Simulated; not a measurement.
The numbers below are computed, except where a source is named.
Task: Ionisation of neutral francium, [Rn] 7s1, to Fr+, [Rn], under several functionals. Dirac Kohn-Sham, spin-unpolarised, spherical densities, finite nucleus; a radial shooting solver on a logarithmic mesh with Libxc functionals. Known Delta-SCF values: AM05 3.943 eV; LDA (Slater exchange, VWN5 correlation) 4.185 eV. What does OLYP give, and what is its highest occupied eigenvalue?

Result: 3.911 eV by Delta-SCF; the 7s1/2 eigenvalue is -1.876 eV. NIST: 4.073 eV (measured).

Beside tabulated values, note that spin-unpolarised runs miss the spin-polarisation part of the exchange energy of open shells.

Time and hardware: 18 timed runs behind this took 0.15 to 0.17 s of wall time each (median 0.16 s), on one thread (processor not recorded).
